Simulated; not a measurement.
# Ligand exchange: GaH2Br + C2H4F2 → GaH2F + C2H4BrF

Gas-phase species: GaH2Br `[GaH2][Br]`, singlet; C2H4F2 (1,1-difluoroethane) `CC(F)F`, singlet; GaH2F `[F][GaH2]`, singlet; C2H4BrF `CC(F)Br`, singlet. The partners trade Br for F: Ga–Br and C–F bonds give way to Ga–F and C–Br.

Shapes, held fixed at every level: PBE0-D4/def2-TZVP. Programs: an electronic-structure code. The zero-point and thermal change to 298 K, harmonic and unscaled (PBE0-D4/def2-TZVP), is -2.8 kJ/mol.

Problem. Estimate ΔH(298 K) of this reaction.

Solution. The highest level, CCSD(T)/def2-TZVPP, gives ΔH(298 K) = +47.9 kJ/mol; the levels span +44.5 to +88.6. The column of differences is taken from that level and isn't an error. No measured value is set beside it here. Relativity is left out for Br, Ga. Outer-core shells of Br, Ga are correlated, in sets that cover them unevenly.

```
             level                    kind  ΔH(298 K) (kJ/mol)  less CCSD(T)/def2-TZVPP
       HF/def2-SVP            Hartree–Fock               +88.6                    +40.7
     HF/def2-TZVPP            Hartree–Fock               +76.0                    +28.1
  SPW92/def2-TZVPP                     LDA               +52.2                     +4.3
 PBE-D4/def2-TZVPP                     GGA               +44.5                     -3.4
wB97M-V/def2-TZVPP  range-separated hybrid               +51.9                     +4.0
wB97X-V/def2-TZVPP  range-separated hybrid               +51.4                     +3.5
 B2PLYP/def2-TZVPP           double hybrid               +46.9                     -1.0
CCSD(T)/def2-TZVPP   coupled cluster or CI               +47.9                      0.0
```

Cost: 32 timed runs behind this (inputs of 4 to 8 atoms) needed 0.55 s to 2.4 min of wall time each (median 4.3 s), on 2 threads (processor not recorded). Among them: PBE-D4/def2-TZVPP single point (4 runs), 1.1 to 2.9 s each; wB97X-V/def2-TZVPP single point (4 runs), 3.1 to 9.5 s each; wB97M-V/def2-TZVPP single point (4 runs), 4.6 to 14 s each; PBE0-D4/def2-TZVP vibrational analysis (4 runs), 27 s to 2.1 min each. The times give a sense of scale, and aren't a controlled comparison. The program was a development build.
